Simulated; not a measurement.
Values are calculated unless marked as measured or tabulated.
Task: Numerical settings for neutral plutonium, [Rn] 5f6 7s2. Code: a radial shooting solver on a logarithmic mesh with Libxc functionals. Model: scalar-relativistic Kohn-Sham, PBE, spin-polarised, spherical densities, finite nucleus; open shells are filled with parallel spins first (spin-orbit coupling, left out, can overturn this in heavy ions); Fermi nuclear charge, rms radius 5.8948 fm. The defaults (mesh step 0.008 in ln r, mesh end at 40 bohr or more with all orbitals vanishing there, Anderson mixing 0.5 over 9 steps, residual threshold near 1e-9 with the energy settled to 1e-9 hartree or 1e-11 of itself, here a cap of 69 iterations) give E = -29549.325 hartree and 5f at -2.959 eV in 15 iterations. Run on one thread of a shared host, so times are rough (Arm Neoverse V1): 0.36 s of CPU time, 0.36 s wall, 15 iterations on 2440 mesh points. One setting is changed at a time: mesh step in ln r 0.2; mesh step in ln r 0.003; mesh step in ln r 0.05; residual threshold 1e-13; residual threshold 0.1; mixing 0.05; linear mixing, mixing 0.2; linear mixing, mixing 0.8; mixing history 20; iteration cap 5. Which runs fail to converge, and which converge to a wrong energy?

Result: Not converged within the cap: mesh step in ln r 0.2; linear mixing, mixing 0.2; linear mixing, mixing 0.8; iteration cap 5. No run marked as converged misses the energy by more than 1 mhartree.
